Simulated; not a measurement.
Coupled-cluster diagnostics for Ni₂H₄⁻ (the lowest doublet isomer of a short search).

Geometry of the doublet (PBE-D4/def2-TZVPD):

```xyz
6

Ni   -0.584    0.001    1.061
Ni    0.930   -0.233   -0.740
H    -2.096    0.152    1.377
H     0.984   -0.324   -2.288
H    -0.276    0.689   -0.322
H     1.042   -0.284    0.913
```

Correlated methods freeze 10 core orbitals; core or outer-core shells of Ni are correlated, in sets that lack core-valence functions. At PBE0-D4/def2-TZVPD a triplet of charge 0 lies 0.94 eV below the restricted singlet at the same geometry. The structure comes from a short search, and lower isomers may exist.

Geometry of the charge -1 quartet (PBE-D4/def2-TZVPD):

Cartesian coordinates in Å:
```
Ni 0.836 0.137 -0.808
Ni -0.930 0.289 0.650
H 1.776 -0.787 -1.653
H -2.024 -0.460 1.483
H 0.536 -0.587 0.711
H -0.194 1.408 -0.382
```

Q: Estimate the CCSD(T) correlation energy, the shares of MP2 and (T), T1 and the reference's ⟨S²⟩ for: charge -1, doublet, own geometry in def2-TZVPD; charge -1, quartet, own geometry in def2-TZVPD; charge 0, singlet, vertical in def2-TZVPD; and the rough time on 4 threads of Arm Neoverse V2 on a shared host.

A: 
```csv
state,basis,correlation (eV),MP2 share (%),(T) share (%),T1,⟨S²⟩ (pure),wall time,remarks
"charge -1, doublet, own geometry",def2-TZVPD,-34.406,104.0,3.3,0.062,1.79 (0.75),4.1 min,"large T1, spin-contaminated"
"charge -1, quartet, own geometry",def2-TZVPD,-32.902,96.9,1.8,0.161,4.67 (3.75),65 s,"flagged by the program, large T1, spin-contaminated"
"charge 0, singlet, vertical",def2-TZVPD,-35.365,98.4,3.8,0.085,0.00 (0.00),49 s,"large T1, restricted SCF unstable"
```
Customary marks for T1 are 0.02 (closed shells), 0.045 (open shells) and about 0.05 (3d metals). T1 exceeds 0.02 in 3 of 3 rows and 0.045 in 3; the higher it lies, the less the single-reference result can be trusted.
